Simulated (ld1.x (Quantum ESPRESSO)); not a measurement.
# protactinium (Pa): ultrasoft pseudisation with PW91, scalar-relativistic reference atom.

The input file (ld1.x (Quantum ESPRESSO) 7.5):

```
&input
   title='Pa', zed=91., rel=1, dft='PW91', iswitch=3,
   config='[Rn] 5f2 6d0 7s0 7p0',
   nld=4, rlderiv=3.60, eminld=-7.0, emaxld=5.0, deld=0.02
 /
 &inputp
   pseudotype=3, tm=.true., lloc=-1, rcloc=2.85,
   nlcc=.true., rcore=1.15,
   file_pseudopw='Pa.UPF', file_wfcaegen='ae.wfc', file_wfcncgen='nc.wfc', file_beta='beta', file_chi='chi', file_wfcusgen='us.wfc'
 /
8
6S  1  0   2.00   0.00  2.20  2.45  0.0
7S  2  0   0.00   0.00  2.20  2.45  0.0
6P  2  1   6.00   0.00  2.25  2.60  0.0
7P  3  1   0.00   0.00  2.25  2.60  0.0
6D  3  2   0.00   0.00  2.70  3.30  0.0
6D  3  2   0.00  -0.90  2.70  3.30  0.0
5F  4  3   2.00   0.00  1.25  1.40  0.0
5F  4  3   0.00   3.20  1.25  1.40  0.0
 &test
   configts(1)='5f2 6s2 6p6 6d0 7s0 7p0'
 /
```

Command:

```bash
ld1.x < Pa.in > Pa.out
```

The program printed (shortened: banner, matrices, multipoles, cross overlaps and the repeated all-electron block are left out):

```
Program LD1 v.7.5
     --------------------------- All-electron run ----------------------------

     Pa
     scalar relativistic calculation

     atomic number is 91.00
     dft =PW91   lsd =0 sic =0 latt =0  beta=0.20 tr2=1.0E-14
     Exchange-correlation= PW91
                           (   1   4   2   2   0   0   0)
     mesh =1291 r(mesh) = 100.90107 a.u. xmin = -7.00 dx = 0.01250
     1 Ry =  13.60569312 eV, c = 137.03599908

     n l     nl                  e(Ry)          e(Ha)          e(eV)
     1 0     1S 1( 2.00)     -8311.6164     -4155.8082   -113085.3022
     2 0     2S 1( 2.00)     -1548.8844      -774.4422    -21073.6465
     2 1     2P 1( 6.00)     -1291.0189      -645.5095    -17565.2070
     3 0     3S 1( 2.00)      -390.7685      -195.3843     -5316.6769
     3 1     3P 1( 6.00)      -319.0237      -159.5118     -4340.5384
     4 0     4S 1( 2.00)      -100.0461       -50.0231     -1361.1966
     4 1     4P 1( 6.00)       -76.6126       -38.3063     -1042.3677
     3 2     3D 1(10.00)      -255.9342      -127.9671     -3482.1621
     5 0     5S 1( 2.00)       -23.3036       -11.6518      -317.0618
     5 1     5P 1( 6.00)       -16.1169        -8.0584      -219.2815
     4 2     4D 1(10.00)       -52.7346       -26.3673      -717.4911
     6 0     6S 1( 2.00)        -4.9968        -2.4984       -67.9853
     5 2     5D 1(10.00)        -8.4860        -4.2430      -115.4581
     4 3     4F 1(14.00)       -27.2935       -13.6467      -371.3465
     6 1     6P 1( 6.00)        -3.2580        -1.6290       -44.3274
     5 3     5F 1( 2.00)        -1.7889        -0.8945       -24.3394
     6 2     6D 1( 0.00)        -1.6177        -0.8089       -22.0102
     7 0     7S 1( 0.00)        -1.5878        -0.7939       -21.6037
     7 1     7P 1( 0.00)        -1.1698        -0.5849       -15.9159

     final scf error:  4.1E-15 reached in  26 iterations

     Etot =  -54413.599832 Ry,  -27206.799916 Ha, -740334.741032 eV

     Ekin =   63788.966264 Ry,   31894.483132 Ha,  867893.099619 eV
     Encl = -137420.964733 Ry,  -68710.482366 Ha,-1869707.474822 eV
     Eh   =   20147.002841 Ry,   10073.501420 Ha,  274113.937996 eV
     Exc  =    -928.604203 Ry,    -464.302102 Ha,  -12634.303824 eV

     normalization and overlap integrals

     s(1S/1S) =  1.000000  <r> =   0.0139  <r2> =    0.0003  r(max) =   0.0082
     s(2S/2S) =  1.000000  <r> =   0.0582  <r2> =    0.0040  r(max) =   0.0492
     s(2P/2P) =  1.000000  <r> =   0.0541  <r2> =    0.0036  r(max) =   0.0419
     s(3S/3S) =  1.000000  <r> =   0.1502  <r2> =    0.0258  r(max) =   0.1390
     s(3P/3P) =  1.000000  <r> =   0.1543  <r2> =    0.0276  r(max) =   0.1407
     s(4S/4S) =  1.000000  <r> =   0.3258  <r2> =    0.1197  r(max) =   0.3093
     s(4P/4P) =  1.000000  <r> =   0.3506  <r2> =    0.1395  r(max) =   0.3293
     s(3D/3D) =  1.000000  <r> =   0.1403  <r2> =    0.0230  r(max) =   0.1152
     s(5S/5S) =  1.000000  <r> =   0.6817  <r2> =    0.5192  r(max) =   0.6467
     s(5P/5P) =  1.000000  <r> =   0.7679  <r2> =    0.6616  r(max) =   0.7147
     s(4D/4D) =  1.000000  <r> =   0.3642  <r2> =    0.1526  r(max) =   0.3334
     s(6S/6S) =  1.000000  <r> =   1.5015  <r2> =    2.5136  r(max) =   1.3863
     s(5D/5D) =  1.000000  <r> =   0.9066  <r2> =    0.9337  r(max) =   0.8201
     s(4F/4F) =  1.000000  <r> =   0.3622  <r2> =    0.1539  r(max) =   0.2906
     s(6P/6P) =  1.000000  <r> =   1.8235  <r2> =    3.7208  r(max) =   1.6514
     s(5F/5F) =  1.000000  <r> =   1.4880  <r2> =    2.6890  r(max) =   1.1070
     s(6D/6D) =  1.000000  <r> =   2.6097  <r2> =    7.6911  r(max) =   2.2572
     s(7S/7S) =  1.000000  <r> =   3.3449  <r2> =   12.3690  r(max) =   3.1241
     s(7P/7P) =  1.000000  <r> =   4.0246  <r2> =   17.9195  r(max) =   3.8638

     ------------------------ End of All-electron run ------------------------

     --------------------- Generating US pseudopotential ---------------------

      Generating local potential from pseudized AE potential:
      Matching radius rcloc =   2.8500

      Local pseudo, rcloc= 2.827 Estimated cut-off energy=     2.90 Ry

      Computing core charge for nlcc:

       r > 1.16 : true rho core
       r < 1.16 : rho core = a sin(br)/r    a=  19.73  b=   2.30

      Integrated core pseudo-charge :  12.94

      Wfc   6S  rcut= 2.202  Using Troullier-Martins method
      Wfc-us  6S rcutus= 2.433  Estimated cut-off energy=     9.52 Ry

      Wfc   7S  rcut= 2.202  Using Troullier-Martins method
      Wfc-us  7S rcutus= 2.433  Estimated cut-off energy=    19.29 Ry

      Wfc   6P  rcut= 2.257  Using Troullier-Martins method
      Wfc-us  6P rcutus= 2.623  Estimated cut-off energy=    12.38 Ry

      Wfc   7P  rcut= 2.257  Using Troullier-Martins method
      Wfc-us  7P rcutus= 2.623  Estimated cut-off energy=    22.59 Ry

      Wfc   6D  rcut= 2.689  Using Troullier-Martins method
      Wfc-us  6D rcutus= 3.284  Estimated cut-off energy=    10.92 Ry

      Wfc   6D  rcut= 2.689  Using Troullier-Martins method
      Wfc-us  6D rcutus= 3.284  Estimated cut-off energy=    16.38 Ry

      Wfc   5F  rcut= 1.239  Using Troullier-Martins method
      Wfc-us  5F rcutus= 1.404  Estimated cut-off energy=    78.65 Ry

      Wfc   5F  rcut= 1.239  Using Troullier-Martins method
      Wfc-us  5F rcutus= 1.404  Estimated cut-off energy=   118.03 Ry

     ------------------- End of pseudopotential generation -------------------

     Computing logarithmic derivative in   3.60712
     Computing logarithmic derivative in   3.60712
     Computing the partial wave expansion
     R is outside the sphere for l=    0 j= 0.00
     R is outside the sphere for l=    0 j= 0.00
     R is outside the sphere for l=    1 j= 0.00
     R is outside the sphere for l=    1 j= 0.00
     R is outside the sphere for l=    2 j= 0.00
     R is outside the sphere for l=    2 j= 0.00
     R is outside the sphere for l=    3 j= 0.00
     R is outside the sphere for l=    3 j= 0.00

     ---------------------- Testing the pseudopotential ----------------------

     Pa
     scalar relativistic calculation

     atomic number is 91.00   valence charge is 13.00
     dft =PW91   lsd =0 sic =0 latt =0  beta=0.20 tr2=1.0E-14
     mesh =1291 r(mesh) = 100.90107 xmin = -7.00 dx = 0.01250

     n l     nl             e AE (Ry)        e PS (Ry)    De AE-PS (Ry)
     4 3     5F   1( 2.00)       -1.78891       -1.78885       -0.00006
     1 0     6S   1( 2.00)       -4.99683       -4.99677       -0.00006
     2 1     6P   1( 6.00)       -3.25801       -3.25796       -0.00004
     3 2     6D   1( 0.00)       -1.61772       -1.61770       -0.00002
     2 0     7S   1( 0.00)       -1.58784       -1.31307       -0.27477  !
     3 1     7P   1( 0.00)       -1.16980       -1.06116       -0.10864  !

     eps = 7.3E-15  iter = 61

     Etot =  -54413.599832 Ry,  -27206.799916 Ha, -740334.741032 eV
     Etotps =  -108.000194 Ry,     -54.000097 Ha,   -1469.417499 eV

     Ekin =      35.663412 Ry,      17.831706 Ha,     485.225435 eV
     Encl =    -146.641746 Ry,     -73.320873 Ha,   -1995.162592 eV
     Ehrt =      52.980259 Ry,      26.490129 Ha,     720.833139 eV
     Ecxc =     -36.524945 Ry,     -18.262472 Ha,    -496.947188 eV
     (Ecc =     -23.738059 Ry,     -11.869029 Ha,    -322.972746 eV)
     Epseu=     -13.477174 Ry,      -6.738587 Ha,    -183.366293 eV

     ---------------------- End of pseudopotential test ----------------------
```

Generation and configuration tests took about 2.3 s on one core of a shared server CPU.
